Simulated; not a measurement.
Values are calculated unless marked as measured or tabulated.
Species: O4+. Configuration: [He] 2s2 (the NIST ground configuration). Code: a radial shooting solver on a logarithmic mesh with Libxc functionals. Model: non-relativistic Kohn-Sham, BLYP, spin-polarised, spherical densities, point nucleus.

Normalised radial functions P(r) = r R(r), r in bohr:

```
   r/bohr * 1s, o 2s (the largest magnitude, 2.02, reaches the edge; | marks zero, & curves that meet)
 0.006908                             |o  *
 0.008437                             |o   *
  0.01031                             | o   *
  0.01249                             | o    *
  0.01525                             | o     *
  0.01863                             |  o     *
  0.02275                             |  o       *
  0.02757                             |   o        *
  0.03367                             |   o          *
  0.04113                             |    o           *
  0.04983                             |    o             *
  0.06086                             |     o               *
  0.07434                             |      o                *
  0.09007                             |      o                  *
     0.11                             |      o                   *
   0.1344                             |     o                    *
   0.1641                             |     o                   *
   0.1989                             |   o                   *
   0.2429                             | o                  *
   0.2967                            o|                *
   0.3595                        o    |            *
   0.4391                     o       |        *
   0.5363                 o           |    *
   0.6498               o             |  *
   0.7936              o              |*
   0.9694               o             *
    1.184                  o          *
    1.435                     o       *
    1.752                        o    *
     2.14                           o *
    2.593                            o*
    3.167                             &
```

1s: eigenvalue -620.89 eV, 0 radial nodes, <r> = 0.199 bohr, 90 % of the charge inside 0.356 bohr. 2s: eigenvalue -102.60 eV, 1 radial node at r = 0.272 bohr, <r> = 0.932 bohr, 90 % of the charge inside 1.44 bohr.

Run time: the run behind this took 0.05 s of wall time on one thread (processor not recorded).
